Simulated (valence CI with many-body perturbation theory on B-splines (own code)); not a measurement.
## From CI to CI+MBPT in Mc CIX

Computed by valence CI with perturbative core correlation (CI+MBPT): five valence electrons over a frozen Dirac-Fock core [He], a basis of 9 s, 9 p, 8 d, 6 f, 3 g, 1 h functions for each j, with the one-electron correlation potential Σ1, the two-electron term Σ2, the three-electron term Σ3, Breit, model QED; selected CI, second order for the rest (own B-spline code, finite nucleus).

No measured spectrum was set against this ion. As an estimate, large intervals hold to a few tenths of a per cent, small ones and those within an open d or f shell to about a per cent. Among the levels kept, up to 1800 cm⁻¹ of a level comes from second order outside the variational space, and about a tenth of that is noise between levels of different J, which matters for small intervals. The start configuration was taken from a lighter ion of the sequence.

Each rung adds one term. CI alone is the Dirac-Coulomb CI over the frozen core; QED comes last and gives the full result, which names the levels. Energies are above (2s^2 2p1/2^2 2p3/2) J=3/2 on the same rung, in × 10³ cm⁻¹.

Levels are named by their leading jj configuration (3d3/2^4 stands for four electrons in 3d with j = 3/2), which in mixed levels can hold well under half, so a name can repeat and another be missing. Letters in brackets count levels of one name in rising energy.

```tsv
Level	CI alone	+ Σ1	+ Σ2	+ Σ3	+ Breit	Full
(2s^2 2p1/2 2p3/2^2) J=3/2	106074	106084	106087	106083	104747	104672
(2s^2 2p1/2 2p3/2^2) J=5/2	106464	106474	106477	106472	104817	104742
(2s^2 2p1/2 2p3/2^2) J=1/2	107026	107036	107041	107036	105801	105726
(2s 2p1/2^2 2p3/2^2) J=5/2	110864	110864	110858	110853	110173	109397
(2s 2p1/2^2 2p3/2^2) J=1/2	112207	112207	112202	112196	111891	111114
(2s 2p1/2^2 2p3/2^2) J=3/2	112418	112418	112410	112402	111928	111151
(2s^2 2p1/2^2 3s) J=1/2	159420	159422	159426	159423	159298	159388
(2s^2 2p1/2^2 3p1/2) J=1/2	160841	160841	160844	160841	160963	160842
(2s^2 2p1/2^2 3p3/2) J=3/2	192117	192119	192120	192117	191870	191745
(2s^2 2p1/2^2 3d3/2) J=3/2	193338	193340	193343	193340	193108	192940
(2s^2 2p1/2^2 3d5/2) J=5/2	199388	199390	199393	199390	199044	198887
(2s^2 2p3/2^3) J=3/2	213828	213848	213853	213846	211365	211202
(2s 2p1/2 2p3/2^3) J=3/2 [a]	217484	217494	217494	217487	215747	214891
(2s 2p1/2 2p3/2^3) J=5/2	218162	218173	218171	218163	215998	215143
(2s 2p1/2 2p3/2^3) J=3/2 [b]	219198	219209	219206	219197	217301	216445
(2s 2p1/2 2p3/2^3) J=1/2	219091	219101	219100	219090	217343	216486
(2p1/2^2 2p3/2^3) J=3/2	224259	224260	224248	224238	223334	221786
(2s^2 2p1/2^2 4s) J=1/2	247263	247265	247269	247266	246967	246899
(2s^2 2p1/2^2 4p1/2) J=1/2	247832	247833	247837	247834	247589	247437
```

(1) How does the ionisation energy move along the ladder, and which term matters most?

Results:

(1) CI alone 43058, + Σ1 43059, + Σ2 43059, + Σ3 43059, + Breit 43014, + QED 42993 eV. The largest step is Breit, -45 eV.

Run time: the calculation behind this needed 2.7 min of wall time on one thread of Arm Neoverse V1. The host was shared with other jobs.
